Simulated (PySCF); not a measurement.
C2H2Cl, doublet (typed; the unrestricted solution is spin-contaminated), at a GFN2-xTB geometry.

Here is a job for PySCF.
```python
from pyscf import gto, scf, mp

mol = gto.Mole()
mol.atom = '''
    C     0.102105    0.675208    0.004852
    C     1.347315    1.045071    0.011872
    Cl   -0.734862   -0.751237   -0.007677
    H     2.192663    0.358067    0.010416
    H     1.603463    2.091291    0.019749
'''
mol.basis = 'pc-2'
mol.charge = 0
mol.spin = 1
mol.verbose = 4
mol.build()

mf = scf.UHF(mol)
mf.kernel()

pt = mp.MP2(mf, frozen=7)
pt.kernel()
print('E(MP2) = %.10f' % pt.e_tot)
mf.analyze()
```

**Question.** What does this run give for the SCF-reference <S^2>, MP2 correlation energy, number of basis functions, SCF-reference dipole moment, SCF-reference HOMO energy, total energy?

**Answer.** 
```yaml
SCF-reference <S^2>: 0.935
MP2 correlation energy: -0.4531 Eh
number_of_basis_functions: 122
SCF-reference dipole moment: 1.11 D
SCF-reference HOMO energy: -10.51 eV
total_energy: -536.8051 Eh
```

These values belong to the state on which the SCF converged, which isn't shown to be the lowest.
